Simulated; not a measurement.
C12H8BrI⁺ (relaxed from a model of dibenziodolium bromide, whose bonding it doesn't keep). Charge 1, multiplicity 2. Geometry PBE-D4/def2-SVP, that of the neutral singlet; atoms count from 1.

```xyz
22

Br   -1.5460    0.1957    2.4637
C     1.8010    3.0944   -0.0055
C     0.5909    2.9895   -0.7074
C    -0.1094    1.7759   -0.7106
C     0.3773    0.6477   -0.0171
C     1.6028    0.7753    0.6728
C     2.3123    1.9862    0.6865
I     2.4145   -0.8848    1.7182
C    -1.2931   -0.9796    0.9874
C    -2.0051   -2.1882    0.9581
C    -1.8320   -3.0645   -0.1230
C    -0.9580   -2.7297   -1.1685
C    -0.2501   -1.5209   -1.1245
C    -0.3948   -0.6271   -0.0435
H     2.3594    4.0433    0.0044
H     0.1879    3.8569   -1.2520
H    -1.0649    1.6865   -1.2500
H     3.2652    2.0604    1.2300
H    -2.6922   -2.4349    1.7800
H    -2.3918   -4.0122   -0.1470
H    -0.8217   -3.4147   -2.0189
H     0.4478   -1.2553   -1.9332
```

In the def2 sets I takes a core potential; there is no spin–orbit coupling.

Question: Estimate the Mulliken populations from the PBE0/def2-SVP orbitals of the program.

Answer: 
```
atom  charge (e)  spin (α − β)
 Br1        0.15          0.15
  C2        0.01         -0.04
  C3        0.03          0.17
  C4        0.05         -0.03
  C5       -0.05          0.05
  C6       -0.17          0.08
  C7        0.03          0.06
  I8        0.40          0.35
  C9       -0.04          0.08
 C10        0.02          0.02
 C11        0.00         -0.02
 C12        0.02          0.13
 C13        0.03         -0.03
 C14       -0.11          0.04
 H15        0.09          0.00
 H16        0.09         -0.01
 H17        0.07          0.00
 H18        0.08          0.00
 H19        0.07          0.00
 H20        0.08          0.00
 H21        0.08         -0.01
 H22        0.06          0.00
```
Mulliken values depend strongly on the basis.

Question: Where does the spin sit?

Answer: Summed by element: Br 0.15, C 0.52, I 0.35, H -0.02, of 1 unpaired in all. Largest on single atoms: I8 0.35, C3 0.17, Br1 0.15.

Question: And the Mayer bond orders between heavy atoms (over 0.3)?

Answer: Br1–C9 1.13 (1.90 Å); C2–C3 1.33 (1.40 Å); C2–C7 1.45 (1.40 Å); C3–C4 1.33 (1.40 Å); C4–C5 1.46 (1.41 Å); C5–C6 1.33 (1.41 Å); C5–C14 1.01 (1.49 Å); C6–C7 1.31 (1.40 Å); C6–I8 1.18 (2.12 Å); C9–C10 1.34 (1.40 Å); C9–C14 1.34 (1.41 Å); C10–C11 1.44 (1.40 Å); C11–C12 1.33 (1.40 Å); C12–C13 1.35 (1.40 Å); C13–C14 1.44 (1.41 Å).
